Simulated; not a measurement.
Values are calculated unless marked as measured or tabulated.
Question: These are the eigenvalues of the occupied orbitals of an atom or ion with whole-number occupations (eV). Level of theory: Dirac Kohn-Sham, PBE, spin-unpolarised, spherical densities, finite nucleus; Fermi nuclear charge, rms radius of each element as measured or else 0.836 A^(1/3) + 0.57 fm (a radial shooting solver on a logarithmic mesh with Libxc functionals).

1s1/2: -187089.3
2s1/2: -38131.93
2p1/2: -37171.55
2p3/2: -26872.40
3s1/2: -10454.84
3p1/2: -9979.456
3p3/2: -7495.086
3d3/2: -6742.820
3d5/2: -6313.157
4s1/2: -3226.600
4p1/2: -2993.473
4p3/2: -2287.556
4d3/2: -1922.953
4d5/2: -1807.624
4f5/2: -1329.186
4f7/2: -1295.333
5s1/2: -1089.905
5p1/2: -985.7200
5p3/2: -781.9664
5d3/2: -628.3971
5d5/2: -598.5288
6s1/2: -456.2935
6p1/2: -414.7981
5f5/2: -414.6785
5f7/2: -407.8371

Which element is it, and in what charge state? The configuration may be excited.

Answer: Z = 111, roentgenium, charge +18: Rg18+ in [Hg] 5f(5/2: 5, 7/2: 6) 6p(1/2: 2, 3/2: 0). The list shows which subshells hold electrons but not how many an open one holds; the 1s level, -6875.4 hartree, gives Z - s = 117.3 by -(Z - s)^2/2, which with screening and relativity narrows Z to a few neighbours, and the depths of the outer levels then fix element, charge and occupations together.

Timing: the calculation behind this took 0.23 s (wall time) on one thread (processor not recorded).
